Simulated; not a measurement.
The numbers below are computed, except where a source is named.
Rf2+, configuration [Rn] 5f14 7s1 6f1 (not the ground configuration). Code: a radial shooting solver on a logarithmic mesh with Libxc functionals. Model: scalar-relativistic Kohn-Sham, r2SCAN, spin-unpolarised, spherical densities, finite nucleus; meta-GGA in the generalised Kohn-Sham scheme; Fermi nuclear charge, rms radius 5.95 fm (estimated from 0.836 A^(1/3) + 0.57 fm).

Normalised radial functions P(r) = r R(r), r in bohr:

r,5p,7s,6f
0.0007977,0.0067,0.0361,0.0000
0.001107,0.0112,0.0429,0.0000
0.00155,0.0187,0.0501,0.0000
0.002168,0.0312,0.0568,0.0000
0.003034,0.0517,0.0615,0.0000
0.004212,0.0835,0.0620,0.0000
0.005894,0.1336,0.0550,0.0000
0.008248,0.2066,0.0369,0.0000
0.01154,0.3029,0.0052,0.0001
0.01602,0.4059,-0.0364,0.0002
0.02242,0.4774,-0.0770,0.0005
0.03137,0.4316,-0.0888,0.0016
0.0439,0.1751,-0.0428,0.0043
0.06095,-0.2665,0.0535,0.0107
0.08528,-0.6366,0.1253,0.0233
0.1193,-0.4351,0.0548,0.0423
0.167,0.4076,-0.1240,0.0588
0.2318,0.9279,-0.1459,0.0534
0.3244,0.1443,0.1046,0.0090
0.4539,-1.2200,0.2322,-0.0600
0.6352,-1.5004,-0.0788,-0.1030
0.8818,-0.7834,-0.3675,-0.0835
1.234,-0.1912,-0.1353,-0.0089
1.727,-0.0204,0.4126,0.1000
2.416,-0.0007,0.7106,0.2365
3.354,0.0000,0.5605,0.3798
4.694,0.0000,0.2294,0.4625
6.568,0.0000,0.0437,0.3883
9.191,0.0000,0.0030,0.1852
12.76,0.0000,0.0001,0.0416
17.85,0.0000,0.0000,0.0033

5p: eigenvalue -365.31 eV, 3 radial nodes at r = 0.0505, 0.144, 0.336 bohr, <r> = 0.601 bohr, 90 % of the charge inside 0.852 bohr. 7s: eigenvalue -22.367 eV, 6 radial nodes at r = 0.0121, 0.0514, 0.133, 0.288, 0.597, 1.35 bohr, <r> = 2.78 bohr, 90 % of the charge inside 3.97 bohr. 6f: eigenvalue -6.221 eV, 2 radial nodes at r = 0.340, 1.27 bohr, <r> = 5.49 bohr, 90 % of the charge inside 8.08 bohr.

The calculation behind this took 0.12 s (wall time) on one thread (processor not recorded).
